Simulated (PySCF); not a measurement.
Species: C₈H₁₁P.
Z-matrix (Å and degrees, PBE0-D3(BJ)/def2-SVP geometry), rows numbered from 1:
```
C 
C   1  1.3385
C   2  1.4666  1  125.47
C   3  1.3649  2  124.63  1   -28.48
P   4  1.7924  3  110.35  2   172.04
C   5  1.8118  4   91.12  3    10.02
C   6  1.4967  5  123.14  4   176.96
C   6  1.3639  5  109.76  4    -9.37
C   8  1.4965  3  121.56  2     0.27
H   1  1.0940  2  121.31  3    -2.56
H   1  1.0928  2  121.30  3   178.10
H   2  1.0961  1  118.34  3   179.66
H   4  1.0911  3  124.23  2    -1.35
H   5  1.4296  4  101.72  3   111.40
H   7  1.1020  6  111.34  5  -128.86
H   7  1.1034  6  111.98  5   111.10
H   7  1.0995  6  111.66  5    -8.89
H   9  1.1034  8  111.38  3    67.15
H   9  1.1018  8  111.33  3   -51.97
H   9  1.0980  8  111.67  3  -172.64
```

Computed with PySCF at PBE0/pcSseg-1, non-relativistic, on one gas-phase PBE0-D3(BJ)/def2-SVP geometry that isn't relaxed in the solvent. The solvent is an IEF-PCM continuum (Bondi radii, 1.10 Å for H, scaled by 1.2). Specific hydrogen bonds and non-electrostatic terms are outside this model.

Gas phase at PBE0/pcSseg-1: HOMO -6.17 eV, LUMO -1.30 eV, dipole 1.22 D.

Task: What does the continuum do to the energy, the frontier levels and the dipole at PBE0/pcSseg-1 in cyclohexane?

Result: 
```
    solvent      ε  E(solvent) − E(gas) (kcal/mol)  polarisation term (kcal/mol)  distortion of the solute (kcal/mol)  HOMO (eV)  LUMO (eV)  dipole (D)
cyclohexane  2.017                           -1.47                         -1.54                                 0.07      -6.16      -1.29        1.38
```

Polarisation term: ½ Σ q·V over the induced surface charges. Distortion: the rise of the solute's own energy as its density leaves the gas-phase optimum.

Task: Which radius a makes the point-dipole formula ΔE = −[(ε − 1)/(2ε + 1)]·μ²/a³ give the value in cyclohexane, with the gas-phase dipole?

Result: μ = 0.480 au and |ΔE| = 0.00234 Eh give a = 1.43 Å; the farthest nucleus lies 4.30 Å from the centroid of the nuclei, so such a sphere wouldn't even hold the nuclei. The formula assumes a rigid point dipole at the centre of a sphere.

Task: Which Hirshfeld charges (PBE0/pcSseg-1) respond most in cyclohexane (means over atoms taken as equivalent)?

Result: 
```tsv
atoms	environment	gas (e)	solvent (e)	change
P5	ring phosphorus	+0.115	+0.108	-0.007
H14	hydrogen on phosphorus	-0.001	+0.003	+0.004
C4	unsaturated ring CH carbon	-0.118	-0.121	-0.003
C3	unsaturated ring carbon	-0.010	-0.013	-0.003
C2	alkene CH carbon	-0.046	-0.048	-0.002
H12	vinylic hydrogen	+0.045	+0.047	+0.002
H11	vinylic hydrogen	+0.049	+0.050	+0.001
C1	terminal =CH2 carbon	-0.095	-0.096	-0.001
```

The run took 52 s wall on one thread, Arm Neoverse V1 (aarch64), no GPU, shared host, and the process peaked at 1.2 GiB of memory. This is the whole shielding run at PBE0/pcSseg-1 in cyclohexane, SCF included.
